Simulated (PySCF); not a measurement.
A series of related molecules.

All values: CAM-B3LYP/def2-SVPD (PySCF) at GFN2-xTB geometries, gas phase, one conformer each. Core orbitals are frozen in the response; Δα² is half the sum of the squared differences of the principal polarisabilities.

Problem. Rank by polarisability anisotropy Δα, highest first.
A. `[H]/[N:8]=[CH:7]/[C@@H:6]1[Si@H:3]([C:2]#[CH:1])[C@H:4]1[F:5]` with C4–C6–C7–N8 158°
B. `[CH:1]#[C:2][Si@@H:3]1[C@H:4]([CH:5]=[O:6])[C@@H:7]1[F:8]` with Si3–C4–C5–O6 121°
C. `F[C@H]1[C@H]([Si@H]1C#C)Cl`
D. `[CH:1]#[C:2][Si@@H:3]1[C@@H:4]([F:5])[C@@H:6]1[O:7][CH3:8]` with C4–C6–O7–C8 77°
E. `[CH:1]#[C:2][Si@H:3]1[C@H:4]([F:5])[C@@H:6]1[N:7]=[CH2:8]` with C4–C6–N7–C8 -36°
F. `C#C[Si@H]1[C@H](C#N)[C@@H]1F`

Solution. E (9.59 Å³), F (8.28 Å³), D (5.83 Å³), A (5.10 Å³), C (4.56 Å³), B (4.34 Å³).

Problem. Rank by HOMO–LUMO gap, lowest first.
A. `[H]/N=C/[C@H]1[C@H](F)[Si@H]1C#C`
B. `C#C[Si@H]1[C@H](F)[C@@H]1N=C`
C. `C#C[Si@H]1[C@H](C#N)[C@@H]1F`
D. `C#C[Si@@H]1[C@@H](F)[C@@H]1OC`
E. `C#C[Si@@H]1[C@H](C=O)[C@@H]1F`
F. `C#C[Si@@H]1[C@H](F)[C@@H]1SC`

Solution. B (7.59 eV), F (7.82 eV), E (8.05 eV), A (8.21 eV), C (8.41 eV), D (8.60 eV).

All values together:

| SMILES | formula | μ (D) | HOMO (eV) | LUMO (eV) | α (Å³) | Δα (Å³) | electrons | α per electron (Å³) |
| --- | --- | --- | --- | --- | --- | --- | --- | --- |
| C#C[Si@@H]1[C@H](Cl)[C@@H]1F | C4H4ClFSi | 2.91 | -8.35 | 0.01 | 12.68 | 4.56 | 68 | 0.186 |
| C#C[Si@H]1[C@H](C#N)[C@@H]1F | C5H4FNSi | 6.27 | -8.85 | -0.44 | 12.97 | 8.28 | 64 | 0.203 |
| C#C[Si@@H]1[C@H](F)[C@@H]1SC | C5H7FSSi | 1.61 | -7.58 | 0.24 | 15.63 | 6.22 | 76 | 0.206 |
| [H]/N=C/[C@H]1[C@H](F)[Si@H]1C#C | C5H6FNSi | 3.49 | -8.28 | -0.07 | 13.82 | 5.10 | 66 | 0.209 |
| C#C[Si@@H]1[C@@H](F)[C@@H]1OC | C5H7FOSi | 1.28 | -8.31 | 0.29 | 13.34 | 5.83 | 68 | 0.196 |
| C#C[Si@H]1[C@H](F)[C@@H]1N=C | C5H6FNSi | 2.49 | -7.75 | -0.16 | 14.06 | 9.59 | 66 | 0.213 |
| C#C[Si@@H]1[C@@H](F)[C@@H]1C=C | C6H7FSi | 2.33 | -7.87 | 0.16 | 14.70 | 6.05 | 66 | 0.223 |
| C#C[Si@@H]1[C@H](C=O)[C@@H]1F | C5H5FOSi | 4.14 | -8.49 | -0.44 | 12.88 | 4.34 | 66 | 0.195 |

Conformers: `[CH:1]#[C:2][Si@@H:3]1[C@H:4]([F:5])[C@@H:6]1[S:7][CH3:8]` with C4–C6–S7–C8 68°; `[H]/[N:8]=[CH:7]/[C@@H:6]1[Si@H:3]([C:2]#[CH:1])[C@H:4]1[F:5]` with C4–C6–C7–N8 158°; `[CH:1]#[C:2][Si@@H:3]1[C@@H:4]([F:5])[C@@H:6]1[O:7][CH3:8]` with C4–C6–O7–C8 77°; `[CH:1]#[C:2][Si@H:3]1[C@H:4]([F:5])[C@@H:6]1[N:7]=[CH2:8]` with C4–C6–N7–C8 -36°; `[CH:1]#[C:2][Si@@H:3]1[C@@H:4]([F:5])[C@@H:6]1[CH:7]=[CH2:8]` with C4–C6–C7–C8 151°; `[CH:1]#[C:2][Si@@H:3]1[C@H:4]([CH:5]=[O:6])[C@@H:7]1[F:8]` with Si3–C4–C5–O6 121°.

Problem. How closely does the mean polarisability follow the number of electrons in this set?

Solution. The correlation coefficient is 0.66; α per electron runs from 0.186 to 0.223 Å³.

Timing: 8 timed runs behind this (TDDFT CAM-B3LYP/def2-SVPD; inputs of 11 to 15 atoms) needed 61 s to 1.9 min of wall time each (median 93 s), on one thread of Arm Neoverse N1. The hosts were shared, so the times are rough.
